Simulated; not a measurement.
H3AlN, SMILES `[NH+][AlH2]` (charge 1, multiplicity 3).

Z-matrix (Å, degrees):
```
Al
H 1 1.5582
H 1 1.5582 2 149.71
N 1 1.9834 2 105.16 3 -179.98
H 4 1.0297 3 147.79 1 179.97
```
Charge +1, spin multiplicity 3.

Frozen-core energies in 6-31g from the program at a geometry from PBE0-D3(BJ)/def2-TZVP; the HF reference has <S^2> = 2.02 and the T1 diagnostic is 0.015.

```tsv
level	energy (Ha)	difference from CCSDTQ (mHa)
HF	-297.74591	114.11
MP2	-297.83195	28.06
CCSD	-297.85814	1.87
CCSD(T)	-297.85938	0.63
CCSDT	-297.85987	0.14
CCSDT(Q)	-297.85999	0.02
CCSDTQ	-297.86001	0.00
```
